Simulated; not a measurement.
Results of a calculation; reference values are marked as such.
Ionisation of Fr, [Rn] 7s1, to Fr+, [Rn], under several functionals. Scalar-relativistic Kohn-Sham, spin-unpolarised, spherical densities, finite nucleus; a radial shooting solver on a logarithmic mesh with Libxc functionals.

[
 {"functional": "exchange-only B88", "E(Fr) (hartree)": "-24244.8303", "Exc (hartree)": "-424.0993", "IE (eV)": "3.597", "-e(HOMO) (eV)": "1.745", "<r> HOMO (bohr)": "5.746", "IE error (eV)": "-0.476"},
 {"functional": "revPBE", "E(Fr) (hartree)": "-24248.8581", "Exc (hartree)": "-428.2007", "IE (eV)": "3.956", "-e(HOMO) (eV)": "2.095", "<r> HOMO (bohr)": "5.595", "IE error (eV)": "-0.116"},
 {"functional": "RPBE", "E(Fr) (hartree)": "-24249.0409", "Exc (hartree)": "-428.3846", "IE (eV)": "4.017", "-e(HOMO) (eV)": "2.092", "<r> HOMO (bohr)": "5.629", "IE error (eV)": "-0.056"},
 {"functional": "HCTH/407", "E(Fr) (hartree)": "-24261.5053", "Exc (hartree)": "-441.3054", "IE (eV)": "4.307", "-e(HOMO) (eV)": "2.241", "<r> HOMO (bohr)": "5.690", "IE error (eV)": "+0.234"},
 {"functional": "LDA (Slater exchange, Perdew-Zunger correlation)", "E(Fr) (hartree)": "-24235.9482", "Exc (hartree)": "-415.3607", "IE (eV)": "4.190", "-e(HOMO) (eV)": "2.334", "<r> HOMO (bohr)": "5.386", "IE error (eV)": "+0.117"},
 {"functional": "LDA (Slater exchange, Perdew-Wang correlation)", "E(Fr) (hartree)": "-24235.9368", "Exc (hartree)": "-415.3490", "IE (eV)": "4.187", "-e(HOMO) (eV)": "2.332", "<r> HOMO (bohr)": "5.389", "IE error (eV)": "+0.114"},
 {"functional": "PW91", "E(Fr) (hartree)": "-24250.4775", "Exc (hartree)": "-429.8087", "IE (eV)": "4.061", "-e(HOMO) (eV)": "2.175", "<r> HOMO (bohr)": "5.517", "IE error (eV)": "-0.011"}
]

NIST Atomic Spectra Database: 4.073 eV (measured). Closest: PW91. The Delta-SCF values span 0.71 eV, the total energies 25.57 hartree. The highest occupied level is 7s. Spin polarisation and multiplet splitting are left out, so open shells lie too high by an amount that depends on their filling.

Beside tabulated values, note that spin-unpolarised runs miss the spin-polarisation part of the exchange energy of open shells, and scalar-relativistic runs lack spin-orbit coupling.

Time and hardware: 14 timed runs behind this needed 0.25 to 0.31 s of wall time each (median 0.27 s), on one thread (processor not recorded).
